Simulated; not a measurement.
Family: M@E16 Frank-Kasper cages with 68 valence electrons. All species are isolated molecules in the gas phase. Each species was relaxed from one start; no search for lower structures was made at this level. Multiplicities of some members were assumed. In the def2 sets, heavy atoms carry core potentials.

The numbers are results of PBE-D3(BJ)/def2-SVPD // PBE-D3(BJ)/def2-SVP, not measurements.

```
species              HOMO (eV)  LUMO (eV)
-------------------  ---------  ---------
Ti@Si16 (Ti@Si16)        -5.86      -3.49
Hf@Si16                  -5.96      -3.64
Sc@Si16- (Sc@Si16-)      -2.39      -0.10
Nb@Si16+                 -9.57      -7.04
Ta@Si16+                 -9.55      -7.03
Sc@Ge16- (Sc@Ge16-)      -2.14      -0.27
```
